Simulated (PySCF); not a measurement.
Re, sextet (core potentials on Re).

PySCF was given this input:
```python
from pyscf import gto, scf, dft

mol = gto.M(
    atom='''
Re    0.000000    0.000000    0.000000
''',
    basis='def2-svp',
    ecp={'Re': 'def2-svp'},
    charge=0,
    spin=5,
    verbose=3,
)

mf = dft.UKS(mol)
mf.xc = 'pbe0'
mf = mf.density_fit(auxbasis='def2-universal-jkfit')
mf.kernel()
```

Task: What HOMO energy does DF-PBE0/def2-SVP (PySCF) give?

Result: -5.32 eV

Task: Predict the number of basis functions from DF-PBE0/def2-SVP.

Result: 32

Task: What <S^2> does DF-PBE0/def2-SVP give?

Result: 8.766

These values belong to the state on which the SCF converged, which isn't shown to be the lowest.
